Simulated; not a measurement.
Starting geometry of a relaxation: AlBF6, start arrangement: direct bond, ends eclipsed.

```xyz
8

Al     0.0000     0.0000    -0.9775
B      0.0000     0.0000     1.0725
F      1.6727     0.0000    -1.5863
F     -0.8363     1.4486    -1.5863
F     -0.8363    -1.4486    -1.5863
F      1.3250     0.0000     1.5547
F     -0.6625     1.1475     1.5547
F     -0.6625    -1.1475     1.5547
```
Charge 0, spin multiplicity 1.

The numbers are results of PBE0-D3(BJ)/def2-TZVP, restricted, not measurements.

After 78 energy evaluations the energy has fallen by 583.0 kJ/mol and it ends as separated AlF3 + BF3 (closest contact Al1···B2 12.9 Å), SMILES FB(F)F.[F][Al]([F])[F]. Against the start: No longer counted as bonds: Al1–B2 (2.05 → 12.87 Å). The end point (C3v): no bound minimum reached, the pieces drift apart.

Final geometry:
```xyz
8

Al    -0.0294     0.0000    -6.4356
B      0.0294     0.0000     6.4356
F      1.5997     0.0000    -6.4272
F     -0.8438     1.4107    -6.4394
F     -0.8438    -1.4107    -6.4394
F      1.3405     0.0000     6.4471
F     -0.6262     1.1355     6.4295
F     -0.6262    -1.1355     6.4295
```

Another start of this set ends 79.9 kJ/mol lower at this level (three-dimensional, 8 bonds (1 Al with 4 neighbours, 1 B with 4 neighbours, 4 F with 1 neighbour, 2 F with 2 neighbours); C2v). Distances between the pieces and their soft modes are only loosely converged. Bonds are judged by distance (1.2 times the sum of covalent radii, 1.32 for bridging hydrogen, 1.5 where pieces are held stiffly; atoms across a flat four-ring of two O, N, S or halogen bridges, and doubly bridged s-block atoms, are not joined).
